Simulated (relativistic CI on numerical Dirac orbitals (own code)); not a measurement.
**Inner-shell lines of Fm LXXVI**

These numbers are calculated, not measured: Dirac-Coulomb-Breit CI, KLI orbitals optimised for each configuration, model QED (radiative potential, 1s self-energy scaled to tabulated hydrogen-like ionisation energies), valence Slater integrals scaled by 0.9 (own radial code, finite nucleus).

Configurations in the expansion (outside the closed core 2s2 2p6 3s2 3p6): 1s2.3d7, 1s.3d7.4p. Levels of other configurations are missing.

The table holds the strongest lines. The upper levels have an inner-shell vacancy. Auger decay, open to those above the ionisation limit, is not computed, and radiative decays to configurations outside the model are missing too. Absolute energies can be off by a few tenths of a per cent, and at this charge the scaling can make term splittings too narrow, so close lines can change order. LS names give the leading component, which can be well under half, for lower levels too. Brackets number the levels in order of energy.

```tsv
E (eV)	Upper	Lower	A (s⁻¹)	gA (s⁻¹)
141554.8	1s.3d7.4p 4G°_11/2 [20]	1s2.3d7 4F_9/2 [1]	2.45e+15	2.94e+16
141564.1	1s.3d7.4p 2I°_13/2 [37]	1s2.3d7 2H_11/2 [7]	2.47e+15	3.46e+16
141565.9	1s.3d7.4p 4G°_11/2 [34]	1s2.3d7 4F_9/2 [5]	2.37e+15	2.84e+16
141577.2	1s.3d7.4p 2H°_11/2 [92]	1s2.3d7 2H_9/2 [15]	2.47e+15	2.97e+16
142126.3	1s.3d7.4p 4G°_11/2 [71]	1s2.3d7 4F_9/2 [1]	5.15e+15	6.17e+16
142126.8	1s.3d7.4p 2D°_5/2 [79]	1s2.3d7 2P_3/2 [2]	4.89e+15	2.93e+16
142127.0	1s.3d7.4p 2F°_7/2 [87]	1s2.3d7 2D_5/2 [3]	5.50e+15	4.40e+16
142127.2	1s.3d7.4p 4F°_9/2 [72]	1s2.3d7 4F_9/2 [1]	5.43e+15	5.43e+16
142137.9	1s.3d7.4p 4F°_7/2 [119]	1s2.3d7 4F_7/2 [4]	4.63e+15	3.70e+16
142137.9	1s.3d7.4p 4D°_7/2 [144]	1s2.3d7 4P_5/2 [8]	3.93e+15	3.15e+16
142140.1	1s.3d7.4p 2I°_13/2 [146]	1s2.3d7 2H_11/2 [7]	4.87e+15	6.82e+16
142140.2	1s.3d7.4p 4G°_11/2 [127]	1s2.3d7 4F_9/2 [5]	4.73e+15	5.68e+16
142142.1	1s.3d7.4p 2G°_9/2 [133]	1s2.3d7 4F_9/2 [5]	3.46e+15	3.46e+16
142143.3	1s.3d7.4p 2F°_7/2 [170]	1s2.3d7 2F_5/2 [11]	3.66e+15	2.93e+16
142143.6	1s.3d7.4p 2G°_9/2 [167]	1s2.3d7 2F_7/2 [10]	3.77e+15	3.77e+16
142146.0	1s.3d7.4p 2H°_11/2 [158]	1s2.3d7 2H_11/2 [7]	4.05e+15	4.86e+16
142152.7	1s.3d7.4p 2F°_7/2 [223]	1s2.3d7 2D_5/2 [18]	4.34e+15	3.47e+16
142154.7	1s.3d7.4p 2I°_11/2 [208]	1s2.3d7 2H_9/2 [15]	4.83e+15	5.79e+16
142155.8	1s.3d7.4p 2G°_7/2 [214]	1s2.3d7 2G_7/2 [16]	3.72e+15	2.97e+16
142169.4	1s.3d7.4p 2F°_5/2 [232]	1s2.3d7 2D_3/2 [19]	4.86e+15	2.91e+16
```

The run behind this took 0.23 s of wall time on one thread (processor not recorded).
